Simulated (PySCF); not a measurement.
Here is a job for PySCF.
```python
from pyscf import gto, scf

mol = gto.M(
    atom='''
C     0.05077793    0.58558918    0.01134278
O     0.06582174   -0.59411259   -0.01340927
H    -0.83124157    1.23936563    0.03921745
''',
    basis='cc-pvdz',
    spin=1,
    verbose=4,
    symmetry=True,
)

mf = scf.UHF(mol)
mf.kernel()
mf.analyze()
```

Q: What does this run give for the total energy, <S^2>, nuclear repulsion energy, dipole moment, HOMO energy?

A: 
The total energy is -113.2585 Eh. The <S^2> is 0.764, the nuclear repulsion energy is 26.4891 Eh and the dipole moment is 2.16 D. The HOMO energy is -10.41 eV.

These values belong to the state on which the SCF converged, which isn't shown to be the lowest.
